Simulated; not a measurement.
The numbers below are computed, except where a source is named.
V VIII, 16 electrons, occupied as [He] 2s2 2p5 3s2 3p5 (not the ground configuration). Code: a radial shooting solver on a logarithmic mesh with Libxc functionals. Model: non-relativistic Kohn-Sham, PBE, spin-polarised, spherical densities, point nucleus; open shells are filled with parallel spins first.

Normalised radial functions P(r) = r R(r), r in bohr:

r          2p up
0.004858  0.0085
0.005434  0.0106
0.006078  0.0132
0.006853  0.0166
0.007665  0.0206
0.008573  0.0255
0.009589  0.0315
0.01081   0.0395
0.01209   0.0487
0.01353   0.0599
0.01513   0.0736
0.01706   0.0915
0.01908   0.1119
0.02134   0.1365
0.02387   0.1660
0.02691   0.2039
0.0301    0.2462
0.03367   0.2961
0.03766   0.3544
0.04246   0.4274
0.0475    0.5060
0.05312   0.5954
0.05942   0.6959
0.067     0.8154
0.07494   0.9373
0.08382   1.0674
0.09375   1.2031
0.1057    1.3507
0.1182    1.4853
0.1322    1.6110
0.1479    1.7207
0.1668    1.8123
0.1865    1.8657
0.2086    1.8813
0.2334    1.8542
0.2631    1.7754
0.2943    1.6566
0.3292    1.4990
0.3682    1.3114
0.4151    1.0903
0.4643    0.8796
0.5194    0.6786
0.5809    0.4985
0.655     0.3372
0.7326    0.2197
0.8195    0.1338
0.9166    0.0755
1.033     0.0372
1.156     0.0175
1.293     0.0074
1.446     0.0028
1.63      0.0008
1.824     0.0002
2.04      0.0001
2.282     0.0000
2.572     0.0000
2.877     0.0000

2p up: eigenvalue -685.86 eV, 0 radial nodes, <r> = 0.268 bohr, 90 % of the charge inside 0.438 bohr.

The run behind this took 0.09 s (wall time) on one thread (processor not recorded).
